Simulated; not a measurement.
Reactions of BFH4O2Si (`BO[SiH](O)F`).

Gas-phase electronic energies from the program, PBE0-D4/def2-TZVP geometries. CCSD(T)/CBS adds triple-zeta CCSD(T) − MP2 to the extrapolated MP2 energy (def2 sets, frozen cores). This one scheme is used for every species. DFT in def2-TZVPP. For Ge outer-core shells are correlated without core-valence functions, which leaves a few kJ/mol of doubt a bond. Scalar relativity is left out up to krypton. One conformer a species, not always the lowest.

```
                                                      reaction  CCSD(T)/CBS(def2) (kcal/mol)
       `BO[SiH](O)F` + `C[SiH2]N` → `BN[SiH2]C` + `O[SiH](O)F`                             ?
`BO[SiH](O)F` + `C[NH][GeH3]` → `C[N]([GeH3])[SiH](O)F` + `BO`                           4.8
     `BO[SiH](O)F` + `S[SiH2]Cl` → `O[SiH](F)S[SiH2]Cl` + `BO`                           8.8
         `BO[SiH](O)F` + `OB(S)Cl` → `BSB(O)Cl` + `O[SiH](O)F`                             ?
             `BO[SiH](O)F` + `C=CCN` → `BNCC=C` + `O[SiH](O)F`                          -8.0
                   `BO[SiH](O)F` + `CC` → `CC[SiH](O)F` + `BO`                             ?
                   `BO[SiH](O)F` + `BS` → `BSB` + `O[SiH](O)F`                          14.8
               `BO[SiH](O)F` + `CC=N` → `BN=CC` + `O[SiH](O)F`                           2.7
     `BO[SiH](O)F` + `C[SiH2]Cl` → `BC[SiH2]Cl` + `O[SiH](O)F`                          27.4
```

Q: Fill in the missing values. (Best estimate.)

A: The calculation gave: `BO[SiH](O)F` + `C[SiH2]N` → `BN[SiH2]C` + `O[SiH](O)F`: -3.1 kcal/mol; `BO[SiH](O)F` + `OB(S)Cl` → `BSB(O)Cl` + `O[SiH](O)F`: +13.0 kcal/mol; `BO[SiH](O)F` + `CC` → `CC[SiH](O)F` + `BO`: +26.3 kcal/mol.

Largest T1 diagnostic: 0.015, for `BN=CC`.

Wall times of runs on species here (5 to 14 atoms): PBE0-D4/def2-TZVPP single point (21 runs), 0.55 to 12 s each on 2 to 4 threads, plus one NVIDIA H100 GPU for 2 of the runs; PBE0-D4/def2-TZVP vibrational analysis (19 runs), 8 s to 3.8 min each on 2 to 4 threads. They ran on various AMD EPYC, Arm Neoverse and Intel Xeon processors (where recorded). Some hosts and some GPUs were shared with other jobs. The program was a development build.
